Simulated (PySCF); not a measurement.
CH3Be, charge +1, triplet, geometry from GFN2-xTB of the parent state (such geometries of metal compounds can be far from the true shape) (a state made from the parent by changing its charge; the spin is typed, not shown lowest); B3LYP/def2-SVP in PySCF.

Input for PySCF:
```python
from pyscf import gto, scf, dft

mol = gto.Mole()
mol.atom = '''
    Be   -0.90817674   -0.55777950   -0.75170537
    C     0.30312316    0.18617069    0.25089754
    H     0.87268729   -0.53036653    0.84575680
    H    -0.10734194    0.89666248    0.97090187
    H     1.04862262    0.74779794   -0.31522242
'''
mol.basis = 'def2-svp'
mol.charge = 1
mol.spin = 2
mol.verbose = 4
mol.build()

mf = dft.ROKS(mol)
mf.xc = 'b3lyp'
mf.kernel()
```

It wrote (shortened):

```
PySCF version 2.14.0

[INPUT] verbose = 4
[INPUT] num. atoms = 5
[INPUT] num. electrons = 12
[INPUT] charge = 1
[INPUT] spin (= nelec alpha-beta = 2S) = 2
[INPUT] symmetry False subgroup None
[INPUT] Mole.unit = angstrom
[INPUT] Symbol           X                Y                Z      unit          X                Y                Z       unit  Magmom
[INPUT]  1 Be    -0.908176740000  -0.557779500000  -0.751705370000 AA   -1.716205311300  -1.054050492897  -1.420517275665 Bohr   0.0
[INPUT]  2 C      0.303123160000   0.186170690000   0.250897540000 AA    0.572819754413   0.351811616521   0.474127635927 Bohr   0.0
[INPUT]  3 H      0.872687290000  -0.530366530000   0.845756800000 AA    1.649139970489  -1.002247487336   1.598248719989 Bohr   0.0
[INPUT]  4 H     -0.107341940000   0.896662480000   0.970901870000 AA   -0.202846868279   1.694446513373   1.834738628128 Bohr   0.0
[INPUT]  5 H      1.048622620000   0.747797940000  -0.315222420000 AA    1.981609559824   1.413133303114  -0.595684042123 Bohr   0.0

nuclear repulsion = 19.595386953289
number of shells = 20
number of NR pGTOs = 64
number of NR cGTOs = 38
basis = def2-svp
ecp = {}

******** <class 'pyscf.dft.roks.ROKS'> ********
method = ROKS
initial guess = minao
damping factor = 0
level_shift factor = 0
DIIS = <class 'pyscf.scf.diis.CDIIS'>
diis_start_cycle = 1
diis_space = 8
diis_damp = 0
SCF conv_tol = 1e-09
SCF conv_tol_grad = None
SCF max_cycles = 50
direct_scf = True
direct_scf_tol = 1e-13
num. doubly occ = 5  num. singly occ = 2
XC library pyscf.dft.libxc version 7.1.2
    S. Lehtola, C. Steigemann, M. J. T. Oliveira, and M. A. L. Marques,  SoftwareX 7, 1–5 (2018)
XC functionals = b3lyp
    P. J. Stephens, F. J. Devlin, C. F. Chabalowski, and M. J. Frisch,  J. Phys. Chem. 98, 11623 (1994)
radial grids:
    Treutler-Ahlrichs [JCP 102, 346 (1995); DOI:10.1063/1.469408] (M4) radial grids

becke partition: Becke, JCP 88, 2547 (1988); DOI:10.1063/1.454033
pruning grids: <function nwchem_prune>
grids dens level: 3
symmetrized grids: False
atomic radii adjust function: <function treutler_atomic_radii_adjust>
small_rho_cutoff = 0
Set gradient conv threshold to 3.16228e-05
tot grids = 57264
init E= -54.5032942410573
  HOMO = -0.15434453399905  LUMO = -0.0437273587671638  gap/eV = 3.01005
cycle= 1 E= -54.1108539686702  delta_E= 0.392  |g|= 0.118  |ddm|= 1.53
  HOMO = -0.396894874284362  LUMO = -0.29928419944738  gap/eV = 2.65612
cycle= 2 E= -54.1256128329331  delta_E= -0.0148  |g|= 0.0576  |ddm|= 0.654
  HOMO = -0.358756871946344  LUMO = -0.26930979778363  gap/eV = 2.43398
cycle= 3 E= -54.1273449200573  delta_E= -0.00173  |g|= 0.0207  |ddm|= 0.116
  HOMO = -0.35405963268679  LUMO = -0.266437526660086  gap/eV = 2.38432
cycle= 4 E= -54.1274818615238  delta_E= -0.000137  |g|= 0.00353  |ddm|= 0.0156
  HOMO = -0.354736377665049  LUMO = -0.266838572673613  gap/eV = 2.39182
cycle= 5 E= -54.1274867742385  delta_E= -4.91e-06  |g|= 0.00203  |ddm|= 0.00756
  HOMO = -0.354986314044186  LUMO = -0.267067110580841  gap/eV = 2.39240
cycle= 6 E= -54.1274880803467  delta_E= -1.31e-06  |g|= 0.00016  |ddm|= 0.00168
  HOMO = -0.354939047042854  LUMO = -0.26706108051316  gap/eV = 2.39128
cycle= 7 E= -54.1274880958488  delta_E= -1.55e-08  |g|= 2.04e-05  |ddm|= 0.000517
  HOMO = -0.354957314406768  LUMO = -0.267071452497962  gap/eV = 2.39150
cycle= 8 E= -54.1274880962833  delta_E= -4.35e-10  |g|= 2.07e-06  |ddm|= 0.000109
  HOMO = -0.35495723348434  LUMO = -0.267071667030971  gap/eV = 2.39149
Extra cycle  E= -54.1274880962856  delta_E= -2.27e-12  |g|= 1.53e-06  |ddm|= 1.34e-05
converged SCF energy = -54.1274880962856
```
